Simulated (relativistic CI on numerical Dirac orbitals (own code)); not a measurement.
# Cf5+ (5f7) in a crystal field

Calculated by Dirac-Coulomb-Breit CI, orbitals from a KLI potential per configuration, QED by a radiative potential, valence Slater integrals scaled by 0.7, one configuration in a parametric crystal field (own radial code).

Field parameters in Wybourne normalisation; cubic f-shell fields have B⁴₄ = √(5/14) B⁴₀ and B⁶₄ = −√(7/2) B⁶₀. The field is a parameter set, without covalency.

S and J are read from ⟨S²⟩ = S(S + 1) and ⟨J²⟩ = J(J + 1) of each level; they are not fictitious spins.

D4h, B20 = 5340, B40 = 9520, B44 = 6540, B60 = 2990, B64 = 720 cm⁻¹, the lowest 16 levels:

```tsv
E (cm⁻¹)	Degeneracy	Irrep	S	J
0.0	2	Γ6	3.06	3.51
17.9	2	Γ7	3.05	3.51
232	2	Γ7	3.09	3.51
375	2	Γ6	3.11	3.51
12541	2	Γ7	1.96	3.55
13686	2	Γ6	2.00	3.55
14689	2	Γ7	1.97	3.58
16215	2	Γ6	1.96	3.54
18774	2	Γ7	2.19	2.86
19731	2	Γ6	2.10	4.20
20141	2	Γ7	2.22	2.93
20525	2	Γ7	2.10	4.00
20752	2	Γ6	2.23	3.33
21015	2	Γ6	2.08	4.53
21522	2	Γ7	2.24	3.64
21547	2	Γ6	2.16	3.78
```

Principal g values of the ground doublet: 0.06, 0.06, 12.82.

Oh, B40 = -12140, B60 = 3250 cm⁻¹, the lowest 10 levels:

```
E (cm⁻¹)  Degeneracy  Irrep     S     J
     0.0           2     Γ6  3.05  3.53
    57.4           4     Γ8  3.05  3.53
     340           2     Γ7  3.11  3.51
   13078           4     Γ8  1.97  3.69
   13092           2     Γ6  2.00  3.75
   16688           2     Γ7  1.97  3.48
   18947           4     Γ8  2.20  3.64
   19700           2     Γ7  2.27  4.03
   20099           4     Γ8  2.15  4.66
   20284           2     Γ6  2.12  4.48
```

Principal g values of the ground doublet: 4.30, 4.30, 4.30.

The next free-ion level lies 14506 cm⁻¹ above the lowest; the field splits the ground level into components whose J stays near 7/2 as long as their spread is small against that gap.

Levels of this model without a field, named by their leading LS term (the scale mimics covalency, so terms lie below those of the real free ion): 8S°_7/2 0, 8S°_7/2 14506, 6P°_5/2 20579, 6I°_7/2 21863, 6I°_9/2 22387, 6P°_3/2 23975, 6I°_17/2 24703, 6I°_11/2 25817 cm⁻¹.
